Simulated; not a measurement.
C$_{6}$H$_{6}$O$_{4}$RuS, SMILES `C[S+](C)[Ru-5]([C]#[O+])([C]#[O+])([C]#[O+])[C]#[O+]` at its PBE0-D4/def2-TZVP geometry, where that method's forces vanish. The species carries charge 0 and has multiplicity 1. Ru: def2 effective core potential.

```xyz
18

C    -0.2035   -1.0311   -2.0417
S     0.9160   -0.4832   -0.7461
C     1.0705   -2.0245    0.1665
Ru   -0.1991    1.1768    0.6444
C    -1.3729    2.4142   -0.1960
O    -2.0950    3.1973   -0.6143
C     1.2848    2.3754    0.3329
O     2.1619    3.0725    0.1437
C    -1.6585   -0.0354    0.9360
O    -2.5030   -0.7858    1.0826
C     0.1802    1.1940    2.5074
O     0.3469    1.2786    3.6365
H    -0.4063   -0.1657   -2.6706
H    -1.1398   -1.3972   -1.6196
H     0.2750   -1.8128   -2.6344
H     0.0993   -2.3628    0.5285
H     1.7215   -1.8245    1.0161
H     1.5222   -2.7858   -0.4720
```

Q: What forces (eV/Å) does B3LYP-D4/def2-TZVPP give on these atoms? (Estimate.)

A: the program gave:
```
C1  -0.193 -0.073 -0.244
S2   0.302  0.100 -0.129
C3   0.050 -0.262  0.176
Ru4 -0.004  0.007  0.005
C5  -0.063  0.049 -0.116
O6  -0.210  0.230 -0.110
C7   0.047  0.045 -0.007
O8   0.256  0.195 -0.059
C9  -0.063 -0.033  0.021
O10 -0.231 -0.215  0.036
C11  0.067 -0.054  0.111
O12  0.040  0.033  0.326
H13  0.001 -0.070  0.026
H14  0.053  0.014 -0.047
H15 -0.049  0.041  0.024
H16  0.070  0.001 -0.018
H17 -0.043 -0.035 -0.050
H18 -0.032  0.027  0.054
```

B3LYP here is the variant with VWN-RPA as its local correlation; programs differ in this.

Wall times of runs on this molecule (18 atoms): PBE0-D4/def2-TZVPP single point, 8 s; B3LYP-D4/def2-TZVPP single point, 20 s; PBE0-D4/def2-TZVP relaxation, 73 s. They ran on one NVIDIA H100 GPU, with 4 threads (processor not recorded). Some GPUs were shared with other jobs. The program was a development build.
